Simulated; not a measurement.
Other settings, tried on Ru(PH3)2(CO)3 (C3H6O3P2Ru).

```yaml
crystal:
  periodic: [false, false, false]
  atoms:
    - {symbol: Ru, position_ang: [-0.000203, 0.000328, -0.010852]}
    - {symbol: P, position_ang: [0.001701, -0.001333, 2.313391]}
    - {symbol: H, position_ang: [1.243804, 0.114501, 3.017254]}
    - {symbol: H, position_ang: [-0.518238, -1.134977, 3.017900]}
    - {symbol: H, position_ang: [-0.719351, 1.015760, 3.018586]}
    - {symbol: P, position_ang: [-0.001679, 0.001528, -2.336501]}
    - {symbol: H, position_ang: [0.656736, -1.056825, -3.040055]}
    - {symbol: H, position_ang: [0.585549, 1.099541, -3.042315]}
    - {symbol: H, position_ang: [-1.246304, -0.040272, -3.042061]}
    - {symbol: C, position_ang: [1.911403, 0.179585, -0.002592]}
    - {symbol: O, position_ang: [3.074832, 0.289097, 0.034646]}
    - {symbol: C, position_ang: [-1.111316, 1.566137, -0.000302]}
    - {symbol: O, position_ang: [-1.788277, 2.518583, 0.038671]}
    - {symbol: C, position_ang: [-0.801061, -1.744603, -0.001814]}
    - {symbol: O, position_ang: [-1.287576, -2.807069, 0.036043]}
basis:
  gaussian: {orbitals: def2-mTZVP, fitting: {mean_field: def2-universal-jkfit}, final_grid: {core_spheres: 20, valence_spheres: 16, degree: 47}}
hamiltonian: {xc: {name: BLYP}}
output: {forces: true}
```

```sh
$ dft run in.yaml --threads 2 --pin off --events-out ev --progress --plain --max-ram 32768MiB --backend cpu
```

It prints (some lines left out):

```
Functional definition: BLYP
1075 factors; integrals over basis functions are off by at most 1.0e0 eV
mean field evaluation 1: about -30501.6290 eV, gradient 7.9e1 eV
mean field evaluation 2: about -30378.3054 eV, gradient 2.3e2 eV
mean field evaluation 4: about -30512.7783 eV, gradient 2.1e1 eV
mean field evaluation 8: about -30513.7947 eV, gradient 8.0e-1 eV
mean field evaluation 16: about -30513.8006 eV, gradient 4.5e-4 eV
mean field -30513.80058208 eV, -1121.3614883944 hartree, gradient 1.6e-5 eV, S^2 0.000000; 0 other end points of the search recorded, 0 dependent functions left out
reference -30513.80108586 eV, -1121.3615069082 hartree; 47, 47 occupied and 177, 177 virtual orbitals, 1075 factors
Total energy: -30513.80108586 eV, -1121.3615069082 hartree
Atom 0 at    -0.000203     0.000328    -0.010852 Å, force    -0.002058     0.003555    -0.014404 eV/Å
Atom 1 at     0.001701    -0.001333     2.313391 Å, force    -0.001484     0.000970     0.781087 eV/Å
Atom 2 at     1.243804     0.114501     3.017254 Å, force    -0.168878    -0.015687    -0.068986 eV/Å
Atom 3 at    -0.518238    -1.134977     3.017900 Å, force     0.071223     0.154706    -0.069695 eV/Å
Atom 4 at    -0.719351     1.015760     3.018586 Å, force     0.098529    -0.138861    -0.067821 eV/Å
Atom 5 at    -0.001679     0.001528    -2.336501 Å, force     0.004468    -0.006440    -0.766971 eV/Å
Atom 6 at     0.656736    -1.056825    -3.040055 Å, force    -0.082183     0.129787     0.059000 eV/Å
Atom 7 at     0.585549     1.099541    -3.042315 Å, force    -0.070914    -0.133732     0.063461 eV/Å
Atom 8 at    -1.246304    -0.040272    -3.042061 Å, force     0.151071     0.006910     0.063894 eV/Å
Atom 9 at     1.911403     0.179585    -0.002592 Å, force     0.514493     0.046384     0.007983 eV/Å
Atom 10 at     3.074832     0.289097     0.034646 Å, force     0.175669     0.017766    -0.002692 eV/Å
Atom 11 at    -1.111316     1.566137    -0.000302 Å, force    -0.300010     0.422933     0.012824 eV/Å
Atom 12 at    -1.788277     2.518583     0.038671 Å, force    -0.101983     0.142913    -0.003443 eV/Å
Atom 13 at    -0.801061    -1.744603    -0.001814 Å, force    -0.214420    -0.471343     0.008538 eV/Å
Atom 14 at    -1.287576    -2.807069     0.036043 Å, force    -0.073524    -0.159863    -0.002774 eV/Å
Dipole moment:     0.000019     0.000122    -0.052716 e Å
```

Run time 9.5 s (2 threads of AMD EPYC 7R13 on a shared host).

In the def2 sets Ru takes a core potential; there is no spin–orbit coupling.
